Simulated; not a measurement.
The numbers below are computed, except where a source is named.
Species: Fm9+. Configuration: [Rn] 5f5. Code: a radial shooting solver on a logarithmic mesh with Libxc functionals. Model: scalar-relativistic Kohn-Sham, r2SCAN, spin-polarised, spherical densities, finite nucleus; open shells are filled with parallel spins first (spin-orbit coupling, left out, can overturn this in heavy ions); meta-GGA in the generalised Kohn-Sham scheme; Fermi nuclear charge, rms radius 5.89 fm (estimated from 0.836 A^(1/3) + 0.57 fm).

Unscreened Slater integrals over Kohn-Sham orbitals (eV). They are taken over the spin-up orbitals.

integral    value
F0(6p,6p)  18.453
F2(6p,6p)  10.196
F0(6p,5f)  21.101
F2(6p,5f)  9.1854
G2(6p,5f)  4.7787
G4(6p,5f)  3.8186
F0(6p,6s)  19.702
G1(6p,6s)  12.448
F0(6p,5d)  22.070
F2(6p,5d)  8.0305
G1(6p,5d)  2.2956
G3(6p,5d)  2.2837
F0(5f,5f)  27.347
F2(5f,5f)  14.094
F4(5f,5f)  9.4208
F6(5f,5f)  7.0044
F0(5f,6s)  23.501
G3(5f,6s)  6.4620
F0(5f,5d)  29.999
F2(5f,5d)  15.185
F4(5f,5d)  10.111
G1(5f,5d)  18.684
G3(5f,5d)  11.734
G5(5f,5d)  8.4536
F0(6s,6s)  21.429
F0(6s,5d)  24.897
G2(6s,5d)  4.3218
F0(5d,5d)  33.719
F2(5d,5d)  17.905
F4(5d,5d)  12.274

Derived for the open shells (J is the average intra-shell exchange parameter used in DFT+U). 5f: F4/F2 = 0.668, F6/F2 = 0.497, J = (286 F2 + 195 F4 + 250 F6)/6435 = 1.184 eV.

Run time: the calculation behind this needed 0.22 s on one thread (processor not recorded).
